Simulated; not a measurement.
Results of a calculation; reference values are marked as such.
U IV, configuration [Xe] 4f14 5d10 5f3.25 6s1.75 6p6 (fractional occupations, a model configuration).

Level of theory: Dirac Kohn-Sham, PBE, spin-unpolarised, spherical densities, finite nucleus; open shells fill j = l - 1/2 first; Fermi nuclear charge, rms radius 5.8571 fm (a radial shooting solver on a logarithmic mesh with Libxc functionals).

Energy parts (Ry):
| part | energy |
|---|---|
| total | -56126.3046 |
| kinetic | 68627.3481 |
| electron-nucleus | -144595.4071 |
| Hartree | 20797.3912 |
| exchange-correlation | -955.6368 |

Orbitals (lengths in bohr, moments of r in powers of bohr; r(max) is where P^2 peaks; r(90%) holds 90 % of the orbital's charge):
| orbital | occ. | eigenvalue (Ry) | r(max) | r(90%) | <r> | small-component weight |
|---|---|---|---|---|---|---|
| 1s1/2 | 2 | -8501.433 | 0.008131 | 0.0253 | 0.01366 | 1.27e-01 |
| 2s1/2 | 2 | -1589.203 | 0.04858 | 0.0895 | 0.05655 | 3.00e-02 |
| 2p1/2 | 2 | -1534.144 | 0.03464 | 0.0775 | 0.04577 | 3.02e-02 |
| 2p3/2 | 4 | -1252.885 | 0.04357 | 0.0910 | 0.05599 | 2.55e-02 |
| 3s1/2 | 2 | -402.3702 | 0.1371 | 0.217 | 0.1472 | 1.03e-02 |
| 3p1/2 | 2 | -376.9585 | 0.1268 | 0.209 | 0.1382 | 1.03e-02 |
| 3p3/2 | 4 | -312.1598 | 0.1446 | 0.235 | 0.1566 | 8.89e-03 |
| 3d3/2 | 4 | -271.2928 | 0.1112 | 0.210 | 0.1351 | 8.79e-03 |
| 3d5/2 | 6 | -258.1404 | 0.1159 | 0.217 | 0.1405 | 8.44e-03 |
| 4s1/2 | 2 | -103.7127 | 0.3051 | 0.459 | 0.3201 | 3.73e-03 |
| 4p1/2 | 2 | -92.18953 | 0.3009 | 0.462 | 0.3183 | 3.64e-03 |
| 4p3/2 | 4 | -75.29834 | 0.3354 | 0.513 | 0.3548 | 3.11e-03 |
| 4d3/2 | 4 | -56.77888 | 0.3232 | 0.521 | 0.3516 | 2.90e-03 |
| 4d5/2 | 6 | -53.67088 | 0.3331 | 0.536 | 0.3626 | 2.77e-03 |
| 4f5/2 | 6 | -29.33840 | 0.2835 | 0.546 | 0.3521 | 2.43e-03 |
| 4f7/2 | 8 | -28.52889 | 0.2878 | 0.554 | 0.3575 | 2.38e-03 |
| 5s1/2 | 2 | -24.27579 | 0.6347 | 0.944 | 0.6683 | 1.20e-03 |
| 5p1/2 | 2 | -19.79527 | 0.6530 | 0.990 | 0.6952 | 1.10e-03 |
| 5p3/2 | 4 | -15.80740 | 0.7248 | 1.10 | 0.7744 | 9.23e-04 |
| 5d3/2 | 4 | -9.21823 | 0.7842 | 1.27 | 0.8689 | 7.30e-04 |
| 5d5/2 | 6 | -8.62744 | 0.8079 | 1.31 | 0.8971 | 6.90e-04 |
| 5f5/2 | 3.25 | -1.89612 | 1.053 | 2.26 | 1.407 | 3.05e-04 |
| 5f7/2 | 0 | -1.83253 | 1.074 | 2.32 | 1.441 | 2.92e-04 |
| 6s1/2 | 1.75 | -5.13619 | 1.354 | 2.09 | 1.471 | 2.92e-04 |
| 6p1/2 | 2 | -3.83453 | 1.476 | 2.34 | 1.635 | 2.35e-04 |
| 6p3/2 | 4 | -3.16529 | 1.664 | 2.65 | 1.848 | 1.85e-04 |
| 6d3/2 | 0 | -1.66630 | 2.162 | 3.69 | 2.512 | 9.80e-05 |
| 6d5/2 | 0 | -1.60627 | 2.239 | 3.80 | 2.596 | 9.20e-05 |
| 7s1/2 | 0 | -1.59972 | 3.077 | 4.62 | 3.291 | 6.55e-05 |
| 7p1/2 | 0 | -1.26821 | 3.514 | 5.28 | 3.756 | 5.18e-05 |
| 7p3/2 | 0 | -1.13737 | 3.879 | 5.77 | 4.116 | 4.50e-05 |

The highest occupied level is 5f5/2 at -25.798 eV. The density falls to 0.001 e/bohr^3 at r = 3.62 bohr.

Run on one thread of a shared host, so times are rough (Intel(R) Xeon(R) 6975P-C): 0.17 s of CPU time, 0.17 s wall, 15 iterations on 2297 mesh points.
